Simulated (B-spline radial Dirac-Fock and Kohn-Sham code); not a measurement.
# Auger decay of the L3 hole in Db²⁺

System: dubnium as Db²⁺, configuration [Rn] 5f14 6d2 7s1 (predicted ground configuration).

Level of theory: independent-particle rates on relativistic LDA orbitals of the hole state (multipoles up to L = 3, Coulomb Auger matrix elements, transition energies from Dirac-Fock); a B-spline atomic structure program. Kinetic energies are configuration averages from the vacuum level; the two-hole energies are estimated from single-hole states.

| transition | kinetic energy (eV) | width (meV) | share (%) |
| --- | --- | --- | --- |
| L3-M1M3 | 8625.0 | 176 | 3.3 |
| L3-M2M3 | 9077.8 | 303 | 5.6 |
| L3-M1M5 | 9646.7 | 87.8 | 1.6 |
| L3-M2M5 | 10106.7 | 81.0 | 1.5 |
| L3-M3M3 | 10879.3 | 305 | 5.7 |
| L3-M3M4 | 11584.2 | 351 | 6.5 |
| L3-M3M5 | 11919.9 | 409 | 7.6 |
| L3-M4M4 | 12283.8 | 45.4 | 0.8 |
| L3-M4M5 | 12611.8 | 894 | 16.6 |
| L3-M5M5 | 12944.2 | 540 | 10.1 |
| L3-M2N3 | 13692.2 | 54.6 | 1.0 |
| L3-M3N1 | 14758.6 | 49.0 | 0.9 |
| L3-M3N2 | 14977.7 | 75.7 | 1.4 |
| L3-M3N3 | 15488.8 | 135 | 2.5 |
| L3-M3N4 | 15828.4 | 87.1 | 1.6 |
| L3-M3N5 | 15917.0 | 100 | 1.9 |
| L3-M4N3 | 16199.2 | 57.2 | 1.1 |
| L3-M5N3 | 16527.0 | 74.9 | 1.4 |
| L3-M4N5 | 16628.2 | 154 | 2.9 |
| L3-M5N4 | 16867.3 | 186 | 3.5 |
| L3-M5N5 | 16957.1 | 215 | 4.0 |
| L3-M5N6 | 17405.9 | 61.1 | 1.1 |
| L3-M5N7 | 17433.1 | 50.9 | 0.9 |
| L3-M5O5 | 18003.3 | 47.3 | 0.9 |

The listed channels hold 85 % of the non-radiative rate. Summed by principal shells, of 5.37 eV in all: LMM 60.4 %, LMN 28.1 %, LMO 6.4 %, LNN 3.0 %, LNO 1.3 %, LMP 0.5 %.

Values without a named source are computed, but for edge energies of neutral atoms, which are taken from tables.
